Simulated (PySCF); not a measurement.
Species: C₂H₁₂Si₄ (charge +1 and doublet state).
Geometry (GFN2-xTB, Å), atoms numbered from 1 in this order:
```
atom  x, y, z in Å
C1     3.7275    0.6418    0.2237
C2     2.5474    0.1570    0.5914
Si3    1.7073   -1.3121   -0.2166
Si4   -0.1725   -0.3095   -1.3762
Si5   -1.9216   -0.1922    0.2555
Si6   -3.7927    0.8768   -0.7415
H7     4.2869    0.2304   -0.6007
H8     4.1928    1.4676    0.7386
H9     2.0403    0.6155    1.4327
H10    2.5299   -1.9669   -1.2309
H11    1.1489   -2.2518    0.7562
H12    0.1397    1.0177   -1.9156
H13   -0.5605   -1.0866   -2.5562
H14   -2.1494   -1.5675    0.7150
H15   -1.3521    0.4775    1.4320
H16   -4.9032    0.7819    0.2003
H17   -4.0713    0.1648   -1.9866
H18   -3.4060    2.2619   -0.9978
```

The hyperfine couplings belong to this conformer and change with its torsions.

As a line formula: `[CH2+][CH][SiH2][SiH2][SiH2][SiH3]` [radical] (charge +1).

Computed with UKS B3LYP, pcH-1 on C H Si, non-relativistic, mean-field spin-orbit, GIAO (PySCF 2.14.0). Isolated species at its GFN2-xTB geometry (one conformer only). The geometry wasn't refined by DFT: couplings that depend on bond lengths, twists or pyramidal angles can differ widely from those at the functional's own minimum, by a factor of two or more for some ions and for spin on atoms past the first row. No stability test was run, so a lower SCF solution isn't excluded.

Task: Break the g tensor into its mass correction, gauge correction and orbital-Zeeman/spin–orbit terms.

Result: 
```tsv
Δg (ppt)	1	2	3
relativistic mass correction	-0.15	-0.15	-0.15
gauge correction	0.00	0.02	0.04
orbital Zeeman/spin–orbit	1.12	7.08	16.92
total	0.97	6.96	16.81
```

So g = 2.00329, 2.00927, 2.01913 and g_iso = 2.01056; the tensor is rhombic: the two nearest values differ by 38 % of g3 − g1. 

Task: What effective moment and Curie constant follow for a powder?

Result: With the mean of g² = 4.0424 and S(S+1) = 0.75: μ_eff = √(⟨g²⟩S(S+1)) = 1.741 μB and χT = 0.12505·⟨g²⟩·S(S+1) = 0.379 cm³ K/mol (cgs; spin-Hamiltonian part alone).

Task: Average each term over the three axes. Which is largest in size?

Result: The orbital-Zeeman/spin–orbit term 8.37, the mass correction -0.15 and the gauge correction 0.02 ppt, for a total of 8.24 ppt. The orbital-Zeeman/spin–orbit term is the largest in size. The mass correction is the same along every axis, so the anisotropy comes from the other two: their spans along these axes are 0.04 (gauge) and 15.80 ppt (orbital Zeeman/spin–orbit).

Task: What are the electron Larmor frequencies g μB B/h along the three axes at 340 mT?

Result: 9.5331, 9.5616, 9.6085 GHz for g1, g2 and g3, a range of 75.4 MHz.

Task: In a frozen sample, at which fields do the three g values resonate at 9.5, 34, 94 and 263 GHz (hyperfine left aside), and which band first spreads them over more than twice a line width of 1.0 mT?

Result: 
| band | GHz | B(g3) mT | B(g2) mT | B(g1) mT | spread mT |
| --- | --- | --- | --- | --- | --- |
| X | 9.5 | 336.16 | 337.81 | 338.82 | 2.66 |
| Q | 34.0 | 1203.11 | 1209.00 | 1212.62 | 9.51 |
| W | 94.0 | 3326.24 | 3342.54 | 3352.53 | 26.29 |
| J | 263.0 | 9306.38 | 9352.01 | 9379.95 | 73.57 |

The spread grows in proportion to the frequency. X band is the first where it exceeds 2.0 mT.

The Mulliken spin populations are largest on Si4 (+0.31), Si5 (+0.19), C1 (+0.18) and Si3 (+0.16). Four atoms exceed +0.15.

The HOMO–LUMO gaps are 6.59 eV among the α and 1.80 eV among the β orbitals.

Hardware: one thread of an Arm Neoverse V1, on a shared host. Cost: 2.2 min (with the writing of density and orbital grids), 1.1 GiB resident at most.

The SMILES draws the unpaired electron on C2; the largest computed Mulliken spin population is on Si4 (0.31 against 0.05).
